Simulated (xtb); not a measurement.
xtb input (GFN2-xTB):

```bash
xtb mol.xyz --gfn 2 --ohess tight --chrg 0 --uhf 1
```
mol.xyz:
```
17

C      2.75049501     0.21143511    -0.14296329
C      1.47283183    -0.36301436     0.33610435
C      0.24886354     0.31870028    -0.27163767
C     -1.07009434    -0.26980335     0.18015236
C     -2.21165494     0.45703818    -0.45761504
O     -3.47012218    -0.11194353     0.06237867
H      2.90147201     0.08502959    -1.16013372
H      3.61382072    -0.37427621     0.40392912
H      2.89268674     1.22659351     0.09943072
H      1.42378446    -0.31983215     1.50264608
H      1.39389802    -1.44864341     0.18023091
H      0.29791017     1.39664219    -0.07141527
H     -1.14762463    -0.15058075     1.32237336
H     -1.10676615    -1.34926131    -0.00475321
H     -2.21125070     0.31032497    -1.56232907
H     -2.28668301     1.53583960    -0.21708521
H     -3.48512530    -1.06325649    -0.16441250
```

Output:

```
           -------------------------------------------------
          |                Calculation Setup                |
           -------------------------------------------------

           -------------------------------------------------
          |                 G F N 2 - x T B                 |
           -------------------------------------------------

        Reference                      10.1021/acs.jctc.8b01176
      * Hamiltonian:
        H0-scaling (s, p, d)           1.850000    2.230000    2.230000
        zeta-weighting                 0.500000
      * Dispersion:
        s8                             2.700000
        a1                             0.520000
        a2                             5.000000
        s9                             5.000000
      * Repulsion:
        kExp                           1.500000    1.000000
        rExp                           1.000000
      * Coulomb:
        alpha                          2.000000
        third order                    shell-resolved
        anisotropic                    true
        a3                             3.000000
        a5                             4.000000
        cn-shift                       1.200000
        cn-exp                         4.000000
        max-rad                        5.000000

          ...................................................
          :                      SETUP                      :
          :.................................................:
          :  # basis functions                  35          :
          :  # atomic orbitals                  35          :
          :  # shells                           23          :
          :  # electrons                        37          :
          :  max. iterations                   250          :
          :  Hamiltonian                  GFN2-xTB          :
          :  restarted?                      false          :
          :  GBSA solvation                  false          :
          :  PC potential                    false          :
          :  electronic temp.          300.0000000     K    :
          :  accuracy                    1.0000000          :
          :  -> integral cutoff          0.2500000E+02      :
          :  -> integral neglect         0.1000000E-07      :
          :  -> SCF convergence          0.1000000E-05 Eh   :
          :  -> wf. convergence          0.1000000E-03 e    :
          :  Broyden damping             0.4000000          :
          :  net charge                          0          :
          :  unpaired electrons                  1          :
          ...................................................

 iter      E             dE          RMSdq      gap      omega  full diag
   1    -20.4615754 -0.204616E+02  0.353E+00    8.42       0.0  T
   2    -20.5018965 -0.403211E-01  0.190E+00    8.51       1.0  T
   3    -20.5026559 -0.759352E-03  0.799E-01    8.57       1.0  T
   4    -20.5029214 -0.265529E-03  0.121E-01    8.40       1.0  T
   5    -20.5029557 -0.342859E-04  0.670E-02    8.43       1.0  T
   6    -20.5029575 -0.183323E-05  0.104E-02    8.43       2.3  T
[...]
   6 C    8 O           1     1.4042313     1.4042313     1.4042313

           -------------------------------------------------
          |               Frequency Printout                |
           -------------------------------------------------
 projected vibrational frequencies (cm⁻¹)
eigval :       -0.00    -0.00    -0.00     0.00     0.00     0.00
eigval :       44.49    51.26    90.19   209.73   253.79   335.27
eigval :      341.77   366.13   467.29   522.09   799.94   820.36
eigval :      910.91   955.21   992.45  1031.50  1042.63  1062.39
eigval :     1102.43  1177.04  1187.55  1231.88  1247.07  1265.25
eigval :     1298.02  1317.32  1332.90  1366.71  1400.19  1468.19
eigval :     1474.99  1478.03  1496.90  1503.41  2878.11  2885.14
eigval :     2931.24  2959.36  2977.20  2989.42  3028.96  3037.89
eigval :     3042.42  3102.77  3540.30
 reduced masses (amu)
   1: 11.48   2: 11.35   3: 11.34   4: 10.38   5: 11.05   6:  9.69   7:  6.00   8:  9.98
   9:  8.88  10:  1.97  11:  8.99  12:  5.54  13:  6.86  14:  5.34  15:  9.12  16:  7.81
  17:  2.34  18:  3.15  19:  6.47  20: 10.50  21:  3.58  22:  8.69  23:  5.88  24:  8.76
  25:  7.03  26:  5.96  27:  5.94  28:  3.34  29:  3.30  30:  2.78  31:  2.99  32:  3.25
  33:  3.43  34:  6.55  35:  2.99  36:  2.33  37:  2.07  38:  1.97  39:  1.55  40:  1.63
  41:  1.73  42:  1.74  43:  1.72  44:  1.72  45:  1.70  46:  1.71  47:  1.78  48:  1.93
  49:  1.45  50:  1.81  51:  1.87
 IR intensities (km·mol⁻¹)
   1:  0.10   2:  0.26   3:  0.10   4:  0.10   5:  0.15   6:  1.41   7:  1.82   8:  0.49
   9:  4.46  10:  0.37  11:  2.23  12:  5.43  13: 18.26  14:145.32  15: 15.53  16: 15.50
  17:  5.29  18:  7.32  19:  4.67  20:  2.25  21: 10.26  22:  1.28  23: 13.24  24:168.65
  25:  6.32  26:  2.33  27:  4.04  28: 18.09  29:  6.55  30:  2.51  31: 11.03  32:  9.08
  33:102.51  34:  3.45  35:  0.69  36:  0.00  37:  0.28  38:  1.45  39:  2.75  40:  2.04
  41: 56.60  42: 42.15  43: 37.50  44: 40.58  45: 38.13  46: 32.13  47: 44.48  48: 40.58
  49: 26.74  50: 54.22  51:  5.76
 Raman intensities (Ä⁴*amu⁻¹)
   1:  0.00   2:  0.00   3:  0.00   4:  0.00   5:  0.00   6:  0.00   7:  0.00   8:  0.00
   9:  0.00  10:  0.00  11:  0.00  12:  0.00  13:  0.00  14:  0.00  15:  0.00  16:  0.00
  17:  0.00  18:  0.00  19:  0.00  20:  0.00  21:  0.00  22:  0.00  23:  0.00  24:  0.00
  25:  0.00  26:  0.00  27:  0.00  28:  0.00  29:  0.00  30:  0.00  31:  0.00  32:  0.00
  33:  0.00  34:  0.00  35:  0.00  36:  0.00  37:  0.00  38:  0.00  39:  0.00  40:  0.00
  41:  0.00  42:  0.00  43:  0.00  44:  0.00  45:  0.00  46:  0.00  47:  0.00  48:  0.00
  49:  0.00  50:  0.00  51:  0.00
 output can be read by thermo (or use thermo option).
 writing <g98.out> molden fake output.
 recommended (thermochemical) frequency scaling factor: 1.0
           -------------------------------------------------
          |             Thermodynamic Functions             |
           -------------------------------------------------

c1  symmetry found (for desy threshold:  0.10E+00) used in thermo

          ...................................................
          :                      SETUP                      :
          :.................................................:
          :  # frequencies                          45      :
          :  # imaginary freq.                       0      :
          :  linear?                             false      :
          :  only rotor calc.                    false      :
          :  symmetry                               c1      :
          :  rotational number                       1      :
          :  scaling factor                  1.0000000      :
          :  rotor cutoff                   50.0000000 cm⁻¹ :
          :  imag. cutoff                  -20.0000000 cm⁻¹ :
          :.................................................:

    mode    ω/cm⁻¹     T·S(HO)/kcal·mol⁻¹    T·S(FR)/kcal·mol⁻¹   T·S(vib)
Note: The following floating-point exceptions are signalling: IEEE_UNDERFLOW_FLAG IEEE_DENORMAL
normal termination of xtb
   ------------------------------------------------------------------------
       1     44.49    -1.50513 ( 38.54%)    -1.09067 ( 61.46%)    -1.25040
       2     51.26    -1.42166 ( 52.48%)    -1.04881 ( 47.52%)    -1.24449
       3     90.19    -1.09003 ( 91.37%)    -0.88159 (  8.63%)    -1.07204
       4    209.73    -0.61002 ( 99.68%)    -0.63171 (  0.32%)    -0.61009
       5    253.79    -0.50807 ( 99.85%)    -0.57523 (  0.15%)    -0.50817
   ------------------------------------------------------------------------

   temp. (K)  partition function   enthalpy   heat capacity  entropy
                                   cal/mol     cal/K/mol   cal/K/mol   J/K/mol
 298.15  VIB   380.                 3490.501     21.439     22.006
         ROT  0.214E+06              888.752      2.981     27.368
         INT  0.812E+08             4379.253     24.420     49.374
         TR   0.787E+27             1481.254      4.968     39.290
         TOT                        5860.5069    29.3879    88.6638   370.9695

       T/K    H(0)-H(T)+PV         H(T)/Eh          T*S/Eh         G(T)/Eh
   ------------------------------------------------------------------------
    298.15    0.933931E-02    0.157461E+00    0.421271E-01    0.115334E+00
   ------------------------------------------------------------------------

         :::::::::::::::::::::::::::::::::::::::::::::::::::::
         ::                  THERMODYNAMIC                  ::
         :::::::::::::::::::::::::::::::::::::::::::::::::::::
         :: total free energy         -20.180083229265 Eh   ::
         ::.................................................::
         :: total energy              -20.295417616331 Eh   ::
         :: zero point energy           0.148122129422 Eh   ::
         :: G(RRHO) w/o ZPVE           -0.032787742356 Eh   ::
         :: G(RRHO) contrib.            0.115334387066 Eh   ::
         :::::::::::::::::::::::::::::::::::::::::::::::::::::

optimized geometry written to: xtbopt.xyz

           -------------------------------------------------
          | TOTAL ENERGY              -20.295417616331 Eh   |
          | TOTAL ENTHALPY            -20.137956174752 Eh   |
          | TOTAL FREE ENERGY         -20.180083229265 Eh   |
          | GRADIENT NORM               0.000081440503 Eh/α |
          | HOMO-LUMO GAP               9.703577849974 eV   |
           -------------------------------------------------

------------------------------------------------------------------------
------------------------------------------------------------------------
 total:
 SCF:
 ANC optimizer:
 analytical hessian:
```
